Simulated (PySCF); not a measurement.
**[Tm(mal)]+ at several levels of theory**

Computed with PySCF 2.14.0 (density fitting, no spin-orbit coupling) at the geometry relaxed with PBE0:

```xyz
9
[Tm(mal)]+ (singlet in the valence; each metal's 4f electrons, 13 of them, lie in its core potential, out of spins and levels)
Tm    0.0000    0.0000   -0.4991
O     1.4054    0.0000    1.2113
O    -1.4054    0.0000    1.2113
C     1.2347    0.0000    2.4727
C    -1.2347    0.0000    2.4727
C     0.0000    0.0000    3.1315
H     2.1492    0.0000    3.0930
H    -2.1492    0.0000    3.0930
H     0.0000    0.0000    4.2222
```

| level | basis | state | HOMO (eV) | gap (eV) | charge on Tm1 (e) | population of f-type functions on Tm1 (polarisation alone where 4f lies in the core) | dipole about the centre of mass (D) | largest force component (eV/Å) |
| --- | --- | --- | --- | --- | --- | --- | --- | --- |
| PBE0 | Tm lcecp-0-SVP with ECP59, O def2-SVP, C def2-SVP, H def2-SVP | singlet | – | – | 1.32 | 0.02 | 3.55 | 0.00 |
| PBE | the same | singlet | – | – | 1.22 | 0.02 | 3.21 | 0.89 |
| PBE0 | Tm lcecp-0-TZVP with ECP59, O def2-TZVP, C def2-TZVP, H def2-TZVP | singlet | – | – | 1.48 | 0.02 | 3.52 | 0.45 |

In the lcecp rows the 4f levels are missing from HOMO and gap, and the state counts the valence alone.

Charges are Mulliken's, which hang on the basis. The relaxation used the grid (50, 194), these runs (75, 302) or, all-electron (x2c bases, spin-free X2C Hamiltonian), (99, 590).

**Question.** What does HF with Tm lcecp-0-SVP with ECP59, O def2-SVP, C def2-SVP, H def2-SVP give here?

**Answer.** state singlet, charge on Tm1 (e) 1.52, population of f-type functions on Tm1 (polarisation alone where 4f lies in the core) 0.02, dipole about the centre of mass (D) 3.95, largest force component (eV/Å) 1.46. Time: 2.9 s on 2 threads of Intel(R) Xeon(R) Platinum 8488C (Sapphire Rapids) (shared host), from an already converged density.

An lcecp potential fixes the number of 4f electrons, so in runs with it no electron can move into or out of that shell.
